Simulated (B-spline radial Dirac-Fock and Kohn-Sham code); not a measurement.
Level of theory: ΔSCF Dirac-Fock with Breit, self-energy and vacuum polarisation, finite nucleus, configuration average; a B-spline atomic structure program. Free neutral atoms.

Task: Order these X-ray lines by photon energy, lowest first.
A. Sn Kβ3
B. Ra Lβ4
C. At Lβ15
D. Md Lγ1
E. Rh Kα1
F. At Lβ7

Result: C (13675.7 eV), F (14008.0 eV), B (14748.6 eV), E (20214.3 eV), D (26328.2 eV), A (28439.5 eV).

Values without a named source are computed, but for edge energies of neutral atoms, which are taken from tables.
